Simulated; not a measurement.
Values are calculated unless marked as measured or tabulated.
Species: Tl IV. Configuration: [Kr] 4d10 4f14 5s1.75 5p6 5d10 6d0.25 (fractional occupations, a model configuration). Code: a radial shooting solver on a logarithmic mesh with Libxc functionals. Model: Dirac Kohn-Sham, PBE, spin-unpolarised, spherical densities, finite nucleus; open shells fill j = l - 1/2 first; Fermi nuclear charge, rms radius 5.4759 fm.

Radial electron density D(r) = 4 pi r^2 rho(r):

```
   r/bohr * D(r) (the largest magnitude, 152, reaches the edge; | marks zero)
 0.001597 |       *
 0.001874 |         *
 0.002182 |            *
 0.002561 |              *
 0.003005 |                  *
 0.003498 |                     *
 0.004105 |                         *
 0.004779 |                            *
 0.005608 |                                *
 0.006581 |                                    *
 0.007662 |                                       *
 0.008991 |                                         *
  0.01055 |                                          *
  0.01228 |                                          *
  0.01441 |                                        *
  0.01692 |                                       *
  0.01969 |                                     *
  0.02311 |                                     *
  0.02712 |                                       *
  0.03157 |                                           *
  0.03705 |                                                *
  0.04348 |                                                    *
  0.05062 |                                                      *
   0.0594 |                                                    *
   0.0697 |                                               *
  0.08115 |                                           *
  0.09523 |                                           *
   0.1109 |                                              *
   0.1301 |                                                  *
   0.1527 |                                                  *
   0.1777 |                                           *
   0.2086 |                                  *
   0.2448 |                            *
   0.2849 |                             *
   0.3344 |                                 *
   0.3924 |                                *
   0.4568 |                           *
   0.5361 |                  *
   0.6291 |            *
   0.7323 |         *
   0.8594 |        *
    1.009 |       *
    1.174 |     *
    1.378 |   *
    1.617 | *
    1.882 |*
    2.209 |*
    2.572 *
    3.018 *
    3.541 *
    4.123 *
    4.838 *
    5.677 *
    6.609 *
    7.756 *
    9.102 *
```

D(r) has 4 maxima, at r = 0.0110, 0.0502, 0.140, 0.359 bohr, and minima at 0.0217, 0.0893, 0.255 bohr, inside which lie 2.04, 11.01, 30.01 electrons.

The calculation behind this needed 0.15 s of wall time on one thread (processor not recorded).
